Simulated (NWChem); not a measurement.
```csv
,SMILES,formula,geometry optimised at
A,[NH3]->[Au][F],AuNH3F,PBE0/def2-SVP
B,OB(OC)[SiH3],CH7BO2Si,PBE0/def2-SVP
C,[NH]=[V]([NH2])([F])[F],VN2H3F2,PBE-D3(BJ)/def2-SVP
D,[OH][Bi]([TeH])[OH],BiH3TeO2,PBE0/def2-SVP
```

### Question
Rank by dipole moment, lowest first, as NWChem gives it at B3LYP/def2-SVP; def2 core potentials past Kr. Flexible species stand in one conformer each, which need not be the lowest.

### Answer
B (0.99 D), D (1.55 D), C (3.13 D), A (8.46 D)
